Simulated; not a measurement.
Calculated with an electronic-structure code (gas phase, PBE0-D4/def2-TZVP geometries, no zero-point term in ΔE). CCSD(T)/CBS is the MP2 limit (def2-TZVPP, def2-QZVPP) plus CCSD(T) − MP2 in def2-TZVPP, frozen cores. DFT in def2-TZVPP. B3LYP here is the variant with VWN-RPA as its local correlation; programs differ in this. Each species was taken in one conformer, which may not be the lowest.

Consider the isomerisation: `FC1N=C[SiH2]O1` → `OC(F)=C=N[SiH3]`.

`FC1N=C[SiH2]O1`:

Cartesian coordinates in Å:
```
F 1.566 0.720 -1.622
C 0.806 -0.248 -1.042
N 1.288 -0.422 0.315
C 0.410 -0.181 1.201
Si -1.210 0.328 0.384
O -0.526 0.130 -1.113
H 0.959 -1.174 -1.605
H 0.698 -0.275 2.247
H -2.349 -0.599 0.582
H -1.643 1.720 0.652
```

`OC(F)=C=N[SiH3]`:

```xyz
10

O    -1.892   -1.688   -0.851
C    -1.238   -0.556   -1.165
F    -1.204   -0.252   -2.477
C    -0.572    0.174   -0.303
N    -0.015    0.881    0.515
Si    1.618    0.750    1.146
H    -2.844   -1.532   -0.868
H     2.366   -0.393    0.559
H     1.487    0.585    2.613
H     2.294    2.029    0.832
```

Is it downhill or uphill in electronic energy at CCSD(T)/CBS, and by how much? (Estimate.)

The program gave: Uphill: ΔE = +2.31 eV.

What do these levels give: PBE-D4, r2SCAN-D4, B3LYP-D4, ωB97X-V, PBE0, HF/def2-TZVPP, MP2/def2-TZVPP, SCS-MP2/def2-TZVPP, CCSD/def2-TZVPP, SCS-MP2/def2-QZVPP, MP2/CBS(def2), CCSD/CBS(def2)? (Best estimate.)

The program gave: PBE-D4 1.96, r2SCAN-D4 2.13, B3LYP-D4 2.00, ωB97X-V 2.30, PBE0 2.14, HF/def2-TZVPP 2.29, MP2/def2-TZVPP 2.32, SCS-MP2/def2-TZVPP 2.28, CCSD/def2-TZVPP 2.30, SCS-MP2/def2-QZVPP 2.29, MP2/CBS(def2) 2.35, CCSD/CBS(def2) 2.33 eV.

Largest T1 diagnostic among the species: 0.014.

The D4 term adds +0.07 eV with B3LYP and +0.03 eV with PBE0; it sums over pairs of atoms, weighted by their polarisabilities, and B3LYP, whose exchange is more repulsive, gets the larger term. From PBE to PBE0 (25 % exact exchange), in def2-TZVPP and without D4, ΔE moves by +0.22 eV.

Wall times of runs on species here (10 atoms): PBE-D4/def2-TZVPP single point (2 runs), 1.9 to 2 s each; PBE0-D4/def2-TZVPP single point (2 runs), 2.3 to 2.4 s each; B3LYP-D4/def2-TZVPP single point (2 runs), 3.5 to 3.7 s each; wB97X-V/def2-TZVPP single point (2 runs), 5.5 to 6.5 s each; PBE0-D4/def2-TZVP relaxation (2 runs), 33 to 35 s each; CCSD(T)/def2-TZVPP single point (2 runs), 1.8 to 3 min each. They ran on 4 threads of Arm Neoverse V2 or Intel Xeon Platinum 8488C. The hosts were shared with other jobs. The program was a development build.
